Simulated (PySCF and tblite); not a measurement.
Results of a calculation; reference values are marked as such.
3 regioisomers of C5H8Ge:

| isomer | SMILES |
| --- | --- |
| A | [GeH3:1][C:2]1=[CH:3][CH:4]=[CH:5][CH2:6]1 |
| B | [GeH3:1][C:2]1=[CH:3][CH2:4][CH:5]=[CH:6]1 |
| C | [GeH3:1][CH:2]1[CH:3]=[CH:4][CH:5]=[CH:6]1 |

Protocol: conformer search, at most 6 conformers an isomer, GFN2-xTB geometries, energies PBE0/pcSseg-1 (D3(BJ) added where defined), GIAO shieldings PBE0/pcSseg-1, weights at 298.15 K with GFN2-xTB thermal terms. Programs: PySCF with density fitting and tblite.

(1) What shifts does each isomer give (ppm)?

Spin–orbit effects of the heavy atoms on shieldings are missing. Shifts are unscaled: against experiment ¹³C can be off by 15 ppm or more and ¹H by 0.8 ppm.

## Answers

(1) 
A: ¹H (against TMS): 7.20 (H3, 1H), 7.08 (H5, 1H), 6.87 (H4, 1H), 3.17 (H6, 2H). ¹³C (against TMS): 152.3 (C3), 148.8 (C5), 145.1 (C2), 140.3 (C4), 50.9 (C6).

B: ¹H (against TMS): 7.04 (H3, 1H), 6.90 (H6, 1H), 6.79 (H5, 1H), 3.15 (H4, 2H). ¹³C (against TMS): 153.8 (C3), 143.1 (C6), 143.1 (C2), 141.7 (C5), 47.6 (C4).

C: ¹H (against TMS): 6.91 (H4/H5, 2H), 6.88 (H3/H6, 2H), 3.74 (H2, 1H). ¹³C (against TMS): 142.5 (C3/C6), 136.9 (C4/C5), 48.5 (C2). H not on carbon is left out.

Cost: the calculation behind this (14 atoms in its input) took 2.3 min of wall time on one thread of Intel Xeon Platinum 8375C, with a peak memory of 1 GiB. The host was shared with other jobs.
